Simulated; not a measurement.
Born–Oppenheimer molecular dynamics of B$_{2}$H$_{8}$N$_{2}$Si (13 atoms, charge 0, multiplicity 1). It goes on from the last frame of an earlier run, with new velocities.

Theory: RKS B3LYP/STO-3G.

- ensemble: NVE (velocity Verlet)
- time step: 0.5 fs
- steps asked: 400
- starting velocities drawn for: 200 K
- seed: 470039

First frame:

```xyz
13
Properties=species:S:1:pos:R:3
B -1.310 -0.707 1.741
N -0.191 -1.430 1.452
B 0.769 -1.295 0.395
N 0.779 -0.393 -0.662
Si -0.293 0.873 -1.137
H -1.831 -0.007 0.996
H -1.653 -0.928 2.846
H 0.279 -2.000 2.203
H 1.830 -1.962 0.614
H 1.457 -0.590 -1.431
H -1.495 0.264 -1.706
H -0.653 1.754 0.119
H 0.444 1.597 -2.281
```

Q: What does the run give?

A: The run went to its last step.

```
steps done                                               : 400
time covered                                             : 200 fs
mean temperature over the second half                    : 421 K
spread of the potential energy over the second half      : 9.2 meV per atom
mean potential energy of the second half above the start : -24.4 meV per atom
```

The conserved energy stayed within 0.51 meV per atom of its start (net change -0.25 meV per atom), so the integration is sound. The system heated up, since it started high on the potential surface and ran downhill. A run of 0.2 ps of so small a system gives no equilibrium averages. Limits of this set-up: minimal basis.

Q: What happens to the structure?

A: The same pairs are bonded in the first frame and the last. Pairs count as bonded within 1.25 times the sum of covalent radii (0.12 Å more for H–H). Another seed would give other details.

Q: How do temperature and energy run in time?

A: 
```json
{"time (fs)": "0.0", "T (K)": "200", "potential energy less start (eV)": "0.000", "conserved less start (meV/atom)": "0.00"}
{"time (fs)": "16.5", "T (K)": "466", "potential energy less start (eV)": "-0.381", "conserved less start (meV/atom)": "-0.22"}
{"time (fs)": "33.0", "T (K)": "411", "potential energy less start (eV)": "-0.303", "conserved less start (meV/atom)": "-0.22"}
{"time (fs)": "49.5", "T (K)": "307", "potential energy less start (eV)": "-0.152", "conserved less start (meV/atom)": "0.02"}
{"time (fs)": "66.0", "T (K)": "398", "potential energy less start (eV)": "-0.284", "conserved less start (meV/atom)": "-0.22"}
{"time (fs)": "82.5", "T (K)": "369", "potential energy less start (eV)": "-0.240", "conserved less start (meV/atom)": "-0.01"}
{"time (fs)": "99.0", "T (K)": "396", "potential energy less start (eV)": "-0.281", "conserved less start (meV/atom)": "-0.16"}
{"time (fs)": "115.5", "T (K)": "370", "potential energy less start (eV)": "-0.243", "conserved less start (meV/atom)": "-0.12"}
{"time (fs)": "132.0", "T (K)": "398", "potential energy less start (eV)": "-0.283", "conserved less start (meV/atom)": "-0.09"}
{"time (fs)": "148.5", "T (K)": "465", "potential energy less start (eV)": "-0.381", "conserved less start (meV/atom)": "-0.36"}
{"time (fs)": "165.0", "T (K)": "189", "potential energy less start (eV)": "0.016", "conserved less start (meV/atom)": "0.01"}
{"time (fs)": "181.5", "T (K)": "468", "potential energy less start (eV)": "-0.386", "conserved less start (meV/atom)": "-0.33"}
{"time (fs)": "198.0", "T (K)": "365", "potential energy less start (eV)": "-0.237", "conserved less start (meV/atom)": "-0.19"}
```

The run took 9 min on 1 CPU thread of a shared host.
